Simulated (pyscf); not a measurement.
A first-order saddle from PySCF, ωB97X-D3(BJ)/def2-SVP:

```xyz
7

Se    -0.1018     1.2773     1.2185
Si     0.1710     0.4119    -0.7364
H      1.5020    -0.0364    -1.2344
H     -0.6572     0.7763    -1.9215
Se    -0.7680    -1.7874    -0.0995
H     -0.5921    -0.7887     1.1235
H     -2.1459    -1.3231    -0.2932
```
Charge 0, spin multiplicity 1.

Surface: singlet, charge 0. Lowest wavenumbers (cm⁻¹): 730i, 163, 198, 298, 457.

Problem. Name the species on either side of this saddle.

Solution. `[SiH2]=[Se]` + `[SeH2]` ⇌ `[SeH][SiH2][SeH]`, an addition across a multiple bond or ene-type step read from left to right: H–Se broken and H–Se, Se–Si formed. At CCSD(T)/def2-TZVPP + ΔMP2(QZVPP) it lies -11.6 kJ/mol from the left side and +151.3 kJ/mol from the right (each side as separated species at their lowest minima found). On the reactant side the descent ends in an adduct with a Se–Si contact, 56.0 kJ/mol under the separated species and 24.2 kJ/mol under the saddle at ωB97X-D3(BJ)/def2-TZVP. At CCSD(T) the saddle lies under the separated reactants, which points to a path from their complex (located at ωB97X-D3(BJ) alone). What is counted as formed (Se–Si) is already present as a longer contact in the reactant adduct; forming that adduct is a step of its own. At ωB97X-D3(BJ)/def2-TZVP the barrier from the zero used here is -31.8 kJ/mol. One saddle was located; it need not be the lowest between these sides. The CCSD(T) − MP2 part came from the unnamed code, without density fitting, on the same reference. The frozen core leaves the outer d or s,p core shells of the metals and heavy elements correlated in the MP2 and CC values, and def2-TZVPP describes them poorly, which can shift differences by a few kcal/mol. Elements up to Kr have no core potential and no relativistic terms here.
